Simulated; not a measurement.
Geometry (Å), basis def2-TZVPD:
```xyz
6

C     -1.21975    -0.09660     0.10659
Si     0.60075     0.08458    -0.13028
H     -1.94892     0.22510    -0.62754
H     -1.64689    -0.53888     1.00271
H      1.29293    -1.23492    -0.11355
H      1.21090     0.94426     0.92286
```

Output of a run of the program:

```
WARN dft: RAYON_NUM_THREADS=1 ignored (pool sized by the plan → 1); use --threads N
Functional definition: wB97X-V
integrals: 0.04 GiB planned
662 factors; their error is unknown
integrals: 0.07 GiB planned
261 factors; integrals over basis functions are off by at most 9.2e-6 eV
mean field: 0.58 GiB planned
mean field evaluation 1: about -8973.5959 eV, gradient 1.8e1 eV
mean field evaluation 2: about -8974.6306 eV, gradient 1.3e1 eV
mean field evaluation 4: about -8975.4900 eV, gradient 3.7e-1 eV
mean field evaluation 8: about -8975.4918 eV, gradient 1.8e-1 eV
mean field evaluation 16: about -8975.4919 eV, gradient 4.5e-5 eV
mean field -8975.49190824 eV, -329.8432438209 hartree, gradient 4.5e-5 eV, S^2 2.004113; 0 other end points of the search recorded, 0 dependent functions left out
the calculation of the forces begins
reference -8975.49190757 eV, -329.8432437962 hartree; 13, 11 occupied and 103, 105 virtual orbitals, 662 factors
Total energy: -8975.49190757 eV, -329.8432437962 hartree
Atom 0 at    -1.219752    -0.096605     0.106585 Å, force     0.039596     0.002352    -0.001811 eV/Å
Atom 1 at     0.600749     0.084576    -0.130284 Å, force     0.033388     0.002772    -0.003186 eV/Å
Atom 2 at    -1.948921     0.225098    -0.627544 Å, force    -0.056101     0.024942    -0.056884 eV/Å
Atom 3 at    -1.646892    -0.538876     1.002708 Å, force    -0.020275    -0.029067     0.059512 eV/Å
Atom 4 at     1.292929    -1.234916    -0.113555 Å, force     0.002332    -0.017401    -0.006854 eV/Å
Atom 5 at     1.210902     0.944262     0.922856 Å, force     0.001060     0.016402     0.009223 eV/Å
Dipole moment:    -0.158151    -0.020459     0.030500 e Å
```

Problem. Write an input that produces this run.

Solution. One answer among several that fit: 
Input:
```yaml
crystal:
  periodic: [false, false, false]
  atoms:
    - {symbol: C, position_ang: [-1.21975165, -0.09660467, 0.10658521]}
    - {symbol: Si, position_ang: [0.60074938, 0.08457571, -0.13028404]}
    - {symbol: H, position_ang: [-1.94892057, 0.22509842, -0.62754448]}
    - {symbol: H, position_ang: [-1.64689214, -0.53887639, 1.00270837]}
    - {symbol: H, position_ang: [1.29292919, -1.23491553, -0.11355452]}
    - {symbol: H, position_ang: [1.21090211, 0.94426164, 0.92285586]}
basis:
  gaussian:
    orbitals: def2-TZVPD
hamiltonian:
  xc: {name: wB97X-V}
magnetization: {spin_polarized: true, initial_magnetization: 2}
output: {forces: true}
```
